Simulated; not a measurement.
Reactions of C$_{3}$H$_{7}$FO$_{2}$, SMILES `CC(F)OCO`.

Program: an electronic-structure code. Geometries: PBE0-D4/def2-TZVP. ΔE: electronic, gas phase. CCSD(T)/CBS adds triple-zeta CCSD(T) − MP2 to the extrapolated MP2 energy (def2 sets, frozen cores). This one scheme is used for every species. For Ga outer-core shells are correlated without core-valence functions, which leaves a few kJ/mol of doubt a bond. Scalar relativity is left out up to krypton. One conformer a species, not always the lowest.

```json
{"reaction": "`CC(F)OCO` + `O[SiH3]` → `OC[SiH2]O` + `CC(O)F`", "CCSD/CBS(def2) (kJ/mol)": "-22"}
{"reaction": "`CC(F)OCO` + `[NH2][GaH][OH]` → `CC(F)[O][GaH][NH2]` + `OCO`", "CCSD/CBS(def2) (kJ/mol)": "3"}
{"reaction": "`CC(F)OCO` + `C[SiH2]F` → `C[SiH](F)CO` + `CC(O)F`", "CCSD/CBS(def2) (kJ/mol)": "-23"}
{"reaction": "`CC(F)OCO` + H₂ → `CCF` + `OCO`", "CCSD/CBS(def2) (kJ/mol)": "-52"}
{"reaction": "`CC(F)OCO` + H–F → `CC(F)OCF` + H₂O", "CCSD/CBS(def2) (kJ/mol)": "0"}
```

(1) Give the CCSD(T)/CBS values in the same order. (Best estimate.)

Largest T1 diagnostic: 0.014, for `[NH2][GaH][OH]`.

Results:

(1) Computed: -23, 3, -23, -47, 1 kJ/mol.

Wall-clock times of runs on species here: PBE0-D4/def2-TZVP vibrational analysis (11 runs), 0.15 s to 3.9 min each. They ran on 2 to 4 threads of various AMD EPYC, Arm Neoverse and Intel Xeon processors (where recorded), plus one NVIDIA H100 GPU for one of the runs. Some shared hosts and GPUs; development build.
